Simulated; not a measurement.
CH₆GeInN. Total charge 0; spin multiplicity 1. In: def2 effective core potential. The bonds changed during the relaxation, so this is another structure than the one it started from.

```
atom   x (Å)   y (Å)   z (Å)
 Ge1  -0.233  -1.064   0.682
  N2   0.091   0.556  -0.225
  C3   0.059   1.660   0.379
 In4   0.588   0.291  -2.717
  H5  -1.459  -1.716   0.046
  H6  -0.516  -0.668   2.153
  H7   1.030  -1.917   0.578
  H8  -0.154   1.763   1.452
  H9   0.251   2.587  -0.172
 H10   0.345  -1.491  -2.177
```

Q: List the harmonic frequencies (cm⁻¹, unscaled) at PBE0-D4/def2-TZVP. (Estimate.)

A: Computed: 77, 81, 119, 155, 263, 300, 449, 506, 600, 647, 684, 835, 850, 866, 1127, 1217, 1326, 1498, 1746, 2091, 2203, 2212, 3008, 3096.

Q: Is this a minimum?

A: Yes, all 24 modes are real.

Q: Give the ideal-gas thermochemistry at 298.15 K and 1 bar (rigid rotor, harmonic oscillator; point group Cs, symmetry number 1).

A: Zero-point energy 155.3 kJ/mol; H(298) − E = 178.1 kJ/mol; entropy 381.6 J/(mol·K), of which translation 176.1, rotation 122.4, vibration 83.1; G(298) − E = 64.3 kJ/mol. Modes under 100 cm⁻¹ are hindered rotations or soft bends, so the harmonic entropy is rough.

Q: And at 400, 500, 600, 800 and 1000 K?

A: 
```
T (K)  H − E (kJ/mol)  S (J/mol/K)  G − E (kJ/mol)
  400           190.6        417.5            23.6
  500           204.5        448.4           -19.7
  600           219.7        476.1           -66.0
  800           253.3        524.3          -166.2
 1000           290.0        565.3          -275.2
```

Q: Rotational constants (cm⁻¹)?

A: 0.1665, 0.02501, 0.02193.

Wall times of runs on this molecule (10 atoms): PBE0-D4/def2-TZVP relaxation, 48 s; PBE0-D4/def2-TZVP vibrational analysis, 2 min. They ran on 4 threads (processor not recorded). The program was a development build.
